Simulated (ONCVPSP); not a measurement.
## dysprosium: ONCV pseudisation with revPBE, scalar-relativistic reference atom.

| Item | Value |
| --- | --- |
| Element | Dy (Z = 66) |
| Generator | ONCVPSP 4.0.1 |
| Type | optimised norm-conserving Vanderbilt (ONCV) |
| Functional | revPBE |
| Relativity | scalar-relativistic |
| Frozen core | [Kr] 4d10 |
| Valence charge | 20 |
| Reference configuration | 4f10 5s2 5p6 5d1 6s1 |
| Partial waves | 5s+6s: rc 2.30 bohr, ncon 4, nbas 8, qcut 5 1/bohr, 2 projectors; 5p: rc 1.60 bohr, ncon 3, nbas 6, qcut 5.8 1/bohr, 3 projectors, debl 3.9 Ha; 5d: rc 3.85 bohr, ncon 4, nbas 9, qcut 3.5 1/bohr, 2 projectors, debl 1.1 Ha; 4f: rc 1.30 bohr, ncon 4, nbas 9, qcut 15.3 1/bohr, 2 projectors, debl 2.5 Ha |
| Local potential | polynomial inside 0.95 bohr (lpopt 5, dvloc0 3 Ha) |
| Core correction | polynomial model core, fcfact 0.6 |

All-electron outer shells of the reference configuration (revPBE, scalar-relativistic, ld1.x):

```csv
shell,level (eV),outermost node (bohr),outermost maximum (bohr)
4d,-152.38,0.26,0.53
5s,-48.18,0.63,1.16
5p,-24.67,0.67,1.33
6s,-3.51,1.58,3.53
4f,-2.42,–,0.54
5d,-0.86,0.76,2.17
```

Does this generation succeed?

No. ONCVPSP 4.0.1 stopped with "sratom123: lschfb convergence ERROR n,l,iter= 4 3 4": the all-electron bound-state solver failed for one shell.

The ONCVPSP run behind this lasted 0.1 s of wall time on one thread (processor not recorded). Command: `oncvpsp.x < Dy.dat > Dy.out`.
